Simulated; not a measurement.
Reactions of H6S2Si2 (`[SiH3]S[SiH2]S`).

Computed with an electronic-structure code on PBE0-D4/def2-TZVP structures; ΔE is electronic, products minus reactants. CBS: MP2 limit from def2 TZ/QZ plus the TZ coupled-cluster correction, frozen cores. This one scheme is used for every species. Functionals use def2-TZVPP. Elements past krypton have def2 core potentials. For Sn outer-core shells are correlated without core-valence functions, which leaves a few kJ/mol of doubt a bond. Each species was taken in one conformer, which may not be the lowest.

| reaction | CCSD(T)/CBS(def2) (kJ/mol) |
| --- | --- |
| `[SiH3]S[SiH2]S` + H₂S → `S[SiH2]S` + `[SiH3]S` | ? |
| `[SiH3]S[SiH2]S` → `[SiH3]S` + `[SiH]S` | ? |
| `[SiH3]S[SiH2]S` + `O[SiH2]O` → `O[SiH2]O[SiH2]S` + `[SiH3]S` | -50 |
| `[SiH3]S[SiH2]S` + `BO` → `BO[SiH2]S` + `[SiH3]S` | -22 |
| `[SiH3]S[SiH2]S` + CH₃OH → `CO[SiH2]S[SiH3]` + H₂S | -42 |
| `[SiH3]S[SiH2]S` + `O[SiH2][SiH3]` → `[SiH3][SiH2]O[SiH2]S` + `[SiH3]S` | -52 |
| `[SiH3]S[SiH2]S` + `[SiH3]S` → `[SiH3]S[SiH2]S[SiH3]` + H₂S | -16 |
| `[SiH3]S[SiH2]S` + `C[O][AlH][SH]` → `C[O][AlH][S][SiH3]` + `S[SiH2]S` | 3 |
| `[SiH3]S[SiH2]S` + `F[CH2][SnH3]` → `F[CH]([SiH3])[SnH3]` + `S[SiH2]S` | ? |
| `[SiH3]S[SiH2]S` + NH₃ → `N[SiH2]S[SiH3]` + H₂S | 7 |

(1) Fill in the missing values. (Estimate.)

Largest T1 diagnostic: 0.016, for `[SiH]S`.

Results:

(1) The calculation gave: `[SiH3]S[SiH2]S` + H₂S → `S[SiH2]S` + `[SiH3]S`: +10.1 kJ/mol; `[SiH3]S[SiH2]S` → `[SiH3]S` + `[SiH]S`: +231.1 kJ/mol; `[SiH3]S[SiH2]S` + `F[CH2][SnH3]` → `F[CH]([SiH3])[SnH3]` + `S[SiH2]S`: +74.1 kJ/mol.

Wall times of runs on species here (3 to 13 atoms): PBE0-D4/def2-TZVPP single point (20 runs), 0.25 to 6 s each on 2 to 4 threads, plus one NVIDIA H100 GPU for one of the runs; PBE0-D4/def2-TZVP vibrational analysis (15 runs), 2.9 s to 6.5 min each on 2 to 4 threads. They ran on various AMD EPYC, Arm Neoverse and Intel Xeon processors (where recorded). Some hosts and some GPUs were shared, so the times are rough. The program was a development build.
